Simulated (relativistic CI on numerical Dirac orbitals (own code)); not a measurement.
# Fm⁵⁴⁺: computed level list

Computed by Dirac-Coulomb-Breit CI, KLI orbitals optimised for each configuration, QED by a radiative potential, unscaled Slater integrals (own radial code, finite nucleus).

CI space (outside the closed core [Ar] 3d10): 4s2 4p6 4d10, 4s2 4p6 4d9 4f, 4s2 4p5 4d10 4f, 4s 4p6 4d10 4f, 4s2 4p6 4d9 5s, 4s2 4p6 4d9 5p, 4s2 4p6 4d9 5d, 4s2 4p5 4d10 5s, 4p6 4d10 4f2, 4p6 4d9 4f3, 4p5 4d10 4f3, 4p6 4d9 4f2 5s, 4p6 4d9 4f2 5p, 4p6 4d9 4f2 5d. Double excitations out of closed p, d and f shells are left out; levels of such configurations are missing from the list, as are those of other unlisted configurations, and high levels can miss mixing partners. These lack a partner that the ground configuration has and come out too high: 4s2 4p5 4d10 5s.

| No. | Configuration | Term | J | E (eV) | % | Next component (%) | Lifetime (s) |
| --- | --- | --- | --- | --- | --- | --- | --- |
| 1 | 4s2 4p6 4d10 | 1S | 0 | 0.00 | 100 |  |  |
| 2 | 4s2 4p6 4d9 4f | 3P° | 0 | 317.46 | 100 |  |  |
| 3 | 4s2 4p6 4d9 4f | 3P° | 1 | 322.96 | 71 | 29 3D° | 5.05e-10 |
| 4 | 4s2 4p6 4d9 4f | 3H° | 5 | 328.33 | 54 | 41 1H° |  |
| 5 | 4s2 4p6 4d9 4f | 3D° | 2 | 329.82 | 53 | 26 3F° | 1.76e-04 |
| 6 | 4s2 4p6 4d9 4f | 3F° | 3 | 334.08 | 56 | 17 3G° | 1.96e-03 |
| 7 | 4s2 4p6 4d9 4f | 3G° | 4 | 334.99 | 50 | 26 1G° | 1.26e-03 |
| 8 | 4s2 4p6 4d9 4f | 3H° | 6 | 350.44 | 100 |  | 1.46e-05 |
| 9 | 4s2 4p6 4d9 4f | 1D° | 2 | 352.15 | 51 | 33 3P° | 2.25e-06 |
| 10 | 4s2 4p6 4d9 4f | 3F° | 4 | 358.44 | 66 | 31 1G° | 1.06e-05 |
| 11 | 4s2 4p6 4d9 4f | 3G° | 5 | 361.15 | 81 | 17 1H° | 8.52e-06 |
| 12 | 4s2 4p6 4d9 4f | 3D° | 3 | 362.26 | 47 | 43 1F° | 5.85e-06 |
| 13 | 4s2 4p6 4d9 4f | 3D° | 1 | 374.75 | 60 | 26 3P° | 1.09e-12 |
| 14 | 4s2 4p6 4d9 4f | 3H° | 4 | 410.37 | 82 | 15 1G° | 2.19e-07 |
| 15 | 4s2 4p6 4d9 4f | 3F° | 2 | 413.84 | 50 | 40 1D° | 2.11e-07 |
| 16 | 4s2 4p6 4d9 4f | 3G° | 3 | 421.86 | 69 | 26 1F° | 1.99e-07 |
| 17 | 4s2 4p6 4d9 4f | 3P° | 2 | 433.04 | 43 | 42 3D° | 2.29e-07 |
| 18 | 4s2 4p6 4d9 4f | 3H° | 5 | 437.86 | 44 | 41 1H° | 1.94e-07 |
| 19 | 4s2 4p6 4d9 4f | 3F° | 3 | 442.50 | 40 | 35 3D° | 1.98e-07 |
| 20 | 4s2 4p6 4d9 4f | 3G° | 4 | 444.09 | 47 | 28 1G° | 2.00e-07 |
| 21 | 4s2 4p6 4d9 4f | 1P° | 1 | 463.34 | 87 | 10 3D° | 9.09e-14 |
| 22 | 4s2 4p5 4d10 4f | 3D | 1 | 708.80 | 100 |  | 3.29e-13 |
| 23 | 4s2 4p5 4d10 4f | 3G | 4 | 715.95 | 55 | 41 1G | 3.23e-13 |
| 24 | 4s2 4p5 4d10 4f | 3D | 2 | 716.80 | 59 | 40 3F | 3.24e-13 |
| 25 | 4s2 4p5 4d10 4f | 3F | 3 | 720.96 | 51 | 23 3G | 3.20e-13 |
| 26 | 4s2 4p5 4d10 4f | 3G | 5 | 737.76 | 100 |  | 3.25e-13 |
| 27 | 4s2 4p5 4d10 4f | 1F | 3 | 742.89 | 45 | 41 3D | 3.25e-13 |
| 28 | 4s2 4p5 4d10 4f | 3F | 4 | 747.96 | 70 | 25 1G | 3.18e-13 |
| 29 | 4s2 4p5 4d10 4f | 1D | 2 | 749.89 | 64 | 20 3D | 3.40e-13 |
| 30 | 4s2 4p6 4d9 5s | 3D | 3 | 953.44 | 100 |  | 1.85e-08 |
| 31 | 4s2 4p6 4d9 5s | 1D | 2 | 955.30 | 58 | 42 3D | 2.19e-10 |
| 32 | 4s2 4p6 4d9 5s | 3D | 1 | 1037.68 | 100 |  | 6.27e-09 |
| 33 | 4s2 4p6 4d9 5s | 3D | 2 | 1038.84 | 58 | 42 1D | 2.65e-10 |
| 34 | 4s2 4p6 4d9 5p | 3P° | 2 | 1042.91 | 50 | 34 3D° | 1.93e-11 |
| 35 | 4s2 4p6 4d9 5p | 3F° | 3 | 1044.24 | 45 | 33 1F° | 1.80e-11 |
| 36 | 4s2 4p6 4d9 5p | 3F° | 2 | 1127.47 | 76 | 19 1D° | 1.82e-11 |
| 37 | 4s2 4p6 4d9 5p | 3D° | 1 | 1130.47 | 49 | 32 1P° | 9.58e-14 |
| 38 | 4s2 4p5 4d10 4f | 3G | 3 | 1156.70 | 72 | 20 1F | 4.91e-14 |
| 39 | 4s2 4p5 4d10 4f | 3F | 2 | 1166.57 | 44 | 35 1D | 4.96e-14 |
| 40 | 4s2 4p5 4d10 4f | 3D | 3 | 1182.42 | 53 | 31 3F | 4.92e-14 |
| 41 | 4s2 4p5 4d10 4f | 3G | 4 | 1184.92 | 41 | 34 1G | 4.88e-14 |
| 42 | 4s2 4p6 4d9 5p | 3F° | 4 | 1223.95 | 100 |  | 6.53e-13 |
| 43 | 4s2 4p6 4d9 5p | 1D° | 2 | 1225.03 | 48 | 40 3P° | 7.25e-13 |
| 44 | 4s2 4p6 4d9 5p | 1P° | 1 | 1225.38 | 59 | 32 3P° | 6.81e-14 |
| 45 | 4s2 4p6 4d9 5p | 3D° | 3 | 1228.48 | 71 | 27 1F° | 6.40e-13 |

Energies count from the lowest computed level; ° marks odd parity; lifetimes are radiative, by E1, M1, E2, M2, E3 decay to levels of this space only; some are left blank where a channel outside the calculation adds to the decay or the decay crosses a small, uncertain gap.

The mean weight of the leading LS term, summed over parents, in these 45 levels is 65 %, and that of the leading jj configuration (from the same eigenvectors) 98 %, so jj coupling describes them better and the LS labels are nominal.

At this charge energies of transitions that change n are usually good to better than 1 %, and those within a shell (Δn = 0) to a few per cent.

LS names give the leading component of a level, which can be under half, so a name can repeat, a term be missing and a line seem to break the LS rules.

Cost: the run behind this took 2.3 s of wall time on one thread of Intel Xeon Platinum 8375C (Ice Lake). The host was shared, so the time is rough.
